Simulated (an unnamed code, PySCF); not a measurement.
Species: KCl (charge 0, singlet). SMILES: [Cl-].[K+]
Geometry: optimised at B3LYP-D3(BJ)/def2-TZVP (unnamed code).

Quantity: atomisation energy, in kcal/mol. Terms: 6-31G* and kin with 6d, 5d where marked; no spin-orbit coupling; valence correlation only (noble-gas shells and the d and f shells of earlier blocks; the outer core of K, Ca and congeners matters and is frozen too); 6-311+G** with 5d, 6d on Na to Ar in the unnamed code; atomisation electronic, to ground-state atoms; LANL2DZ with its own core potentials from Na on; non-relativistic; UHF or UKS for open shells. Ab initio and DFT rows: single points at B3LYP-D3(BJ) geometries (unnamed code).

| level | program | atomisation energy (kcal/mol) |
|---|---|---|
| HF/3-21G | unnamed code | 69.4 |
| HF/6-31G* with LANL2DZ past Ar | unnamed code | 66.7 |
| HF/6-311+G** | unnamed code | 74.9 |
| SVWN5/6-31G* with LANL2DZ past Ar | unnamed code | 95.4 |
| PBE/STO-3G | unnamed code | 96.4 |
| PBE/LANL2DZ | unnamed code | 85.0 |
| PBE/def2-SVP | unnamed code | 93.9 |
| PBE/6-311+G** | unnamed code | 99.1 |
| B3LYP/LANL2DZ | unnamed code | 82.8 |
| B3LYP/6-31G* | unnamed code | 96.8 |
| B3LYP/6-31G* with LANL2DZ past Ar | unnamed code | 85.9 |
| M06-2X/6-31G* with LANL2DZ past Ar (5d) | PySCF | 93.2 |
| MP2/STO-3G | unnamed code | 77.6 |
| MP2/6-31G* with LANL2DZ past Ar | unnamed code | 81.5 |
| PBE/def2-TZVPD | unnamed code | 98.4 |
| r2SCAN-D4/def2-TZVPD | unnamed code + dftd4 | 101.6 |
| B2PLYP-D3(BJ)/def2-TZVPD | unnamed code + dftd3 | 98.7 |

No value to compare with is used here. The 14 habitual levels span 66.7 (HF/6-31G* with LANL2DZ past Ar) to 99.1 kcal/mol (PBE/6-311+G**); r2SCAN-D4/def2-TZVPD gives 101.6.

The levels are drawn from those run, B3LYP/6-31G* more often than the rest, none by its result; runs whose electronic state is in doubt are left out.
